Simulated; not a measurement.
# Ligand exchange: C2H7FSi + SiH3(OH) → C2H10Si2 + HOF

Species: C2H7FSi `CC[SiH2]F`, singlet; SiH3(OH) (silanol), singlet; C2H10Si2 `CC[SiH2][SiH3]`, singlet; HOF (hypofluorous acid) `OF`, singlet. The partners trade F for SiH3: Si–F and O–SiH3 bonds give way to Si–SiH3 and O–F.

Shapes, held fixed at every level: PBE0-D4/def2-TZVP. Flexible molecules stand in one conformer, not always the lowest. Programs: an electronic-structure code. The zero-point and thermal change to 298 K, harmonic and unscaled (PBE0-D4/def2-TZVP), is -4.2 kJ/mol.

| level | kind | ΔH(298 K) (kJ/mol) | less CCSD(T)/CBS estimate |
| --- | --- | --- | --- |
| HF/def2-SVP | Hartree–Fock | +655.2 | +12.1 |
| B3LYP-D4/def2-TZVPP | global hybrid | +619.2 | -23.9 |
| BHLYP-D4/def2-TZVPP | global hybrid | +655.2 | +12.1 |
| wB97M-V/def2-TZVPP | range-separated hybrid | +632.2 | -10.9 |
| MP2/def2-SVP | perturbation theory | +625.5 | -17.6 |
| CCSD(T)/def2-TZVPP | coupled cluster or CI | +631.5 | -11.6 |
| CCSD/def2-TZVPP | coupled cluster or CI | +643.3 | +0.2 |
| CCSD(T)/CBS estimate | coupled cluster or CI | +643.1 | 0.0 |

The highest level, CCSD(T)/CBS estimate, gives ΔH(298 K) = +643.1 kJ/mol; the levels span +619.2 to +655.2. The column of differences is taken from that level and isn't an error. No measured value is set beside it here. The CBS estimate extrapolates MP2 from def2-TZVPP and def2-QZVPP and adds CCSD(T) − MP2 in the triple-zeta set, cores frozen.

Run times: 24 of the runs behind this (inputs of 3 to 14 atoms) took 0.25 s to 3.1 min of wall time each (median 4 s), on 2 to 4 threads of AMD EPYC 7R13 or Arm Neoverse V1 (where recorded), plus one NVIDIA H100 GPU for 2 of the runs. Some hosts and some GPUs were shared, so the times are rough. The program was a development build.
